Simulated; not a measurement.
The numbers below are computed, except where a source is named.
Es7+, 92 electrons, occupied as [Rn] 5f6 (the NIST ground configuration). Level of theory: scalar-relativistic Kohn-Sham, LDA (Slater exchange, VWN5 correlation), spin-polarised, spherical densities, finite nucleus; open shells are filled with parallel spins first (spin-orbit coupling, left out, can overturn this in heavy ions); Fermi nuclear charge, rms radius 5.85 fm (estimated from 0.836 A^(1/3) + 0.57 fm) (a radial shooting solver on a logarithmic mesh with Libxc functionals).

Normalised radial functions P(r) = r R(r), r in bohr:

| r | 5d up | 5d down | 6s up |
|---|---|---|---|
| 0.0005878 | 0.0000 | 0.0000 | 0.0690 |
| 0.000784 | 0.0000 | 0.0000 | 0.0823 |
| 0.001046 | 0.0000 | 0.0000 | 0.0973 |
| 0.001395 | 0.0001 | 0.0001 | 0.1135 |
| 0.00186 | 0.0002 | 0.0002 | 0.1301 |
| 0.002481 | 0.0004 | 0.0004 | 0.1456 |
| 0.003309 | 0.0009 | 0.0009 | 0.1572 |
| 0.004413 | 0.0020 | 0.0020 | 0.1611 |
| 0.005886 | 0.0042 | 0.0042 | 0.1519 |
| 0.007851 | 0.0087 | 0.0088 | 0.1229 |
| 0.01047 | 0.0179 | 0.0180 | 0.0684 |
| 0.01397 | 0.0359 | 0.0361 | -0.0133 |
| 0.01863 | 0.0698 | 0.0700 | -0.1130 |
| 0.02484 | 0.1294 | 0.1298 | -0.2033 |
| 0.03314 | 0.2247 | 0.2254 | -0.2361 |
| 0.0442 | 0.3561 | 0.3573 | -0.1586 |
| 0.05895 | 0.4945 | 0.4961 | 0.0399 |
| 0.07862 | 0.5589 | 0.5607 | 0.2652 |
| 0.1049 | 0.4253 | 0.4264 | 0.3160 |
| 0.1399 | 0.0185 | 0.0181 | 0.0482 |
| 0.1865 | -0.5213 | -0.5234 | -0.3559 |
| 0.2488 | -0.7834 | -0.7856 | -0.4048 |
| 0.3318 | -0.3893 | -0.3886 | 0.1144 |
| 0.4426 | 0.5188 | 0.5234 | 0.6299 |
| 0.5903 | 1.2568 | 1.2603 | 0.3671 |
| 0.7873 | 1.2879 | 1.2855 | -0.5265 |
| 1.05 | 0.7922 | 0.7892 | -1.1115 |
| 1.401 | 0.3019 | 0.3027 | -0.9375 |
| 1.868 | 0.0671 | 0.0684 | -0.4337 |
| 2.491 | 0.0076 | 0.0079 | -0.1073 |
| 3.323 | 0.0004 | 0.0004 | -0.0124 |
| 4.432 | 0.0000 | 0.0000 | -0.0005 |

5d up: eigenvalue -241.80 eV, 2 radial nodes at r = 0.141, 0.379 bohr, <r> = 0.745 bohr, 90 % of the charge inside 1.08 bohr. 5d down: eigenvalue -237.53 eV, 2 radial nodes at r = 0.141, 0.379 bohr, <r> = 0.744 bohr, 90 % of the charge inside 1.08 bohr. 6s up: eigenvalue -156.65 eV, 5 radial nodes at r = 0.0134, 0.0561, 0.145, 0.316, 0.670 bohr, <r> = 1.19 bohr, 90 % of the charge inside 1.67 bohr.

Cost: the calculation behind this needed 0.36 s of wall time on one thread (processor not recorded).
